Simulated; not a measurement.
The numbers below are computed, except where a source is named.
Exchange energies: the exact (Fock) value of the Kohn-Sham orbitals and density-functional approximations, as 100 (|E| - |E exact|)/|E exact|, negative where the magnitude is too small. Species: Po4+ [Hg]; In2+ [Kr] 4d10 5s1; Hs2+ [Rn] 5f14 6d5 7s1. Code: a radial shooting solver on a logarithmic mesh with Libxc functionals. Model: non-relativistic Kohn-Sham, exchange-only PBE, spin-polarised, spherical densities, point nucleus. Every spin shell is full or empty, so the densities are truly spherical. Functionals are evaluated on that one density, not self-consistently.

\begin{tabular}{lrrr}
functional & Po4+ & In2+ & Hs2+ \\ \hline
exact (hartree) & -372.001 & -153.319 & -560.935 \\
LDA & -3.75 & -4.90 & -3.33 \\
B88 & +0.04 & +0.02 & +0.04 \\
PBE & -0.36 & -0.43 & -0.34 \\
revPBE & -0.28 & -0.29 & -0.28 \\
PW91 & +0.02 & -0.01 & +0.02 \\
OPTX & +1.94 & +1.22 & +2.23 \\
SOGGA & -1.79 & -2.30 & -1.61 \\
APBE & +0.22 & +0.31 & +0.17 \\
TPSS & -0.46 & -0.28 & -0.51 \\
SCAN & +0.03 & +0.18 & -0.04 \\
MS2 & -0.69 & -0.58 & -0.70 \\
\end{tabular}

Run times: 3 timed runs behind this took 0.28 to 0.5 s of wall time each, on one thread (processor not recorded).
